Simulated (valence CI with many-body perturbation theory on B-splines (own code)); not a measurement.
The numbers below are computed, except where a source is named.
## Fl IX: magnetic and hyperfine properties of the levels

Method: relativistic CI+MBPT: six valence electrons over a frozen Dirac-Fock core [Rn] 5f14, radial functions for each j: 7 s, 7 p, 8 d, 6 f, 4 g, 1 h, with the one-electron correlation potential Σ1 (screened to all orders), the two-electron term Σ2, the three-electron term Σ3, Breit, model QED; selected single and double excitations, second order for the rest, scaled by the run's own slope (own B-spline code, finite nucleus).

No measured spectrum was set against this ion. As an estimate, terms of the open shell hold to 2 to 4 % of their energy, and close levels can change places; different configurations can be misplaced against each other by 1,000 to 8,000 cm⁻¹. Among the levels kept, up to 820 cm⁻¹ of a level comes from second order outside the variational space, and about a tenth of that is noise between levels of different J, which matters for small intervals. Only levels of the ground parity were solved; by the run's estimate the other parity begins above the list, which can be wrong where configurations are misplaced. The start configuration was taken from a lighter ion of the sequence.

A/g_I is the dipole constant over the nuclear g factor μ/I (μ in nuclear magnetons, uniformly magnetised nucleus), B/Q the quadrupole constant per barn. Both hold the static response of the core; the bare values leave it out. Large factors of s and p1/2 electrons are usually good to 5 to 10 %; those of open d and f shells near neutrality can be off by tens of per cent, and small factors of p3/2, d and f electrons come from cancelling terms and can be off by a factor of two or in sign, in half-filled shells by more. B is blank for J = 1/2, where it vanishes, and for nearly pure S terms. Energies count from the lowest level. Levels with J = 0 are left out.

Levels are named by their leading jj configuration (3d3/2^4 stands for four electrons in 3d with j = 3/2), which in mixed levels can hold well under half, so a name can repeat and another be missing. Letters in brackets count levels of one name in rising energy.

```csv
Level,E (cm⁻¹),g,A/g_I (MHz),A/g_I bare,B/Q (MHz/b),B/Q bare
(6d3/2^4 6d5/2^2) J=4,0.0,1.287,-1970,1860,3940,3050
(6d3/2^4 6d5/2^2) J=2,6623,1.302,-2650,1350,-1950,-1430
(6d3/2^3 6d5/2^3) J=3 [a],34387,1.393,-2540,1380,-370,-358
(6d3/2^3 6d5/2^3) J=4 [a],38014,1.169,110,2040,4210,3710
(6d3/2^3 6d5/2^3) J=1 [a],38576,1.309,-4030,444,-1260,-714
(6d3/2^3 6d5/2^3) J=5,46504,1.135,260,2540,2650,2440
(6d3/2^3 6d5/2^3) J=6,48278,1.115,269,2780,-4530,-4210
(6d3/2^3 6d5/2^3) J=3 [b],51354,1.051,2410,4300,364,-25.0
(6d3/2^3 6d5/2^3) J=2 [a],51635,0.945,1830,2620,-2590,-1830
(6d3/2^3 6d5/2^3) J=2 [b],61694,1.151,-2720,474,4960,3910
(6d3/2^3 6d5/2^3) J=1 [b],62175,1.116,1700,1840,2970,2250
(6d3/2^3 6d5/2^3) J=4 [b],65350,1.050,1270,3340,-3760,-3220
(6d3/2^3 6d5/2^3) J=3 [c],66600,1.083,361,2880,-4800,-3530
(6d3/2^2 6d5/2^4) J=2 [a],77686,1.445,-3430,75.2,-1050,-555
(6d3/2^4 6d5/2 7s) J=3,82584,1.586,52400,53000,3110,2010
(6d3/2^2 6d5/2^4) J=4 [a],85026,1.097,1290,3100,1180,1340
(6d3/2^2 6d5/2^4) J=3 [a],86417,1.223,4650,6610,-973,-749
(6d3/2^2 6d5/2^4) J=5,89310,1.098,399,2780,-3220,-2440
(6d3/2^2 6d5/2^4) J=3 [b],92106,0.976,3070,4290,-37.1,-50.7
(6d3/2^2 6d5/2^4) J=6,94615,1.051,1320,3240,-4420,-3380
(6d3/2^2 6d5/2^4) J=1,94773,1.075,-430,2320,-1230,-910
(6d3/2^4 6d5/2 7s) J=2,96939,1.073,-42700,-36900,1970,1500
(6d3/2^2 6d5/2^4) J=4 [b],97858,1.052,1970,4180,-265,-756
(6d3/2^2 6d5/2^4) J=2 [b],100040,1.065,-8010,-5110,-1530,-1520
```

The run behind this took 38 min of wall time on one thread of Intel Xeon at 2.3 GHz. The host was shared with other jobs.
